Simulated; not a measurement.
The potassium ion K+, 18 electrons, occupied as [Ne] 3p6 4p2 (not the ground configuration). Calculated with a radial shooting solver on a logarithmic mesh with Libxc functionals: scalar-relativistic Kohn-Sham, PBE, spin-polarised, spherical densities, point nucleus; open shells are filled with parallel spins first.

Normalised radial functions P(r) = r R(r), r in bohr:

r	2s up	2p up	3p down
0.005177	0.2231	0.0059	0.0021
0.005931	0.2516	0.0076	0.0027
0.006741	0.2810	0.0097	0.0034
0.007723	0.3154	0.0126	0.0044
0.008849	0.3529	0.0162	0.0057
0.01014	0.3936	0.0210	0.0074
0.01161	0.4372	0.0270	0.0095
0.0132	0.4807	0.0343	0.0121
0.01512	0.5289	0.0441	0.0155
0.01733	0.5783	0.0565	0.0199
0.01985	0.6279	0.0722	0.0255
0.02256	0.6731	0.0908	0.0320
0.02585	0.7177	0.1153	0.0407
0.02961	0.7561	0.1459	0.0514
0.03393	0.7851	0.1838	0.0647
0.03887	0.8007	0.2301	0.0810
0.04418	0.7993	0.2829	0.0994
0.05062	0.7759	0.3498	0.1228
0.05799	0.7250	0.4292	0.1504
0.06644	0.6418	0.5220	0.1824
0.07551	0.5301	0.6218	0.2166
0.08651	0.3733	0.7408	0.2568
0.09911	0.1767	0.8713	0.3002
0.1136	-0.0570	1.0105	0.3451
0.1301	-0.3214	1.1534	0.3891
0.1479	-0.5884	1.2853	0.4268
0.1694	-0.8765	1.4148	0.4588
0.1941	-1.1499	1.5234	0.4775
0.2223	-1.3867	1.6003	0.4769
0.2527	-1.5562	1.6346	0.4536
0.2895	-1.6619	1.6230	0.3997
0.3317	-1.6792	1.5576	0.3121
0.38	-1.6059	1.4395	0.1899
0.4354	-1.4513	1.2754	0.0355
0.4948	-1.2494	1.0903	-0.1330
0.5669	-1.0012	0.8773	-0.3259
0.6495	-0.7482	0.6657	-0.5186
0.7442	-0.5184	0.4736	-0.6939
0.8458	-0.3403	0.3219	-0.8275
0.969	-0.1988	0.1974	-0.9203
1.11	-0.1045	0.1104	-0.9510
1.272	-0.0488	0.0555	-0.9169
1.457	-0.0200	0.0248	-0.8250
1.656	-0.0075	0.0103	-0.7003
1.897	-0.0022	0.0035	-0.5478
2.174	-0.0006	0.0010	-0.3969
2.491	-0.0001	0.0002	-0.2656
2.831	0.0000	0.0000	-0.1687
3.243	0.0000	0.0000	-0.0946
3.715	0.0000	0.0000	-0.0472
4.257	0.0000	0.0000	-0.0205
4.877	0.0000	0.0000	-0.0076
5.543	0.0000	0.0000	-0.0026
6.35	0.0000	0.0000	-0.0007
7.275	0.0000	0.0000	-0.0001
8.335	0.0000	0.0000	0.0000
9.473	0.0000	0.0000	0.0000
10.85	0.0000	0.0000	0.0000
12.43	0.0000	0.0000	0.0000

2s up: eigenvalue -381.69 eV, 1 radial node at r = 0.110 bohr, <r> = 0.387 bohr, 90 % of the charge inside 0.603 bohr. 2p up: eigenvalue -308.49 eV, 0 radial nodes, <r> = 0.350 bohr, 90 % of the charge inside 0.578 bohr. 3p down: eigenvalue -40.155 eV, 1 radial node at r = 0.448 bohr, <r> = 1.30 bohr, 90 % of the charge inside 1.98 bohr.

The run behind this took 0.13 s on one thread (processor not recorded).
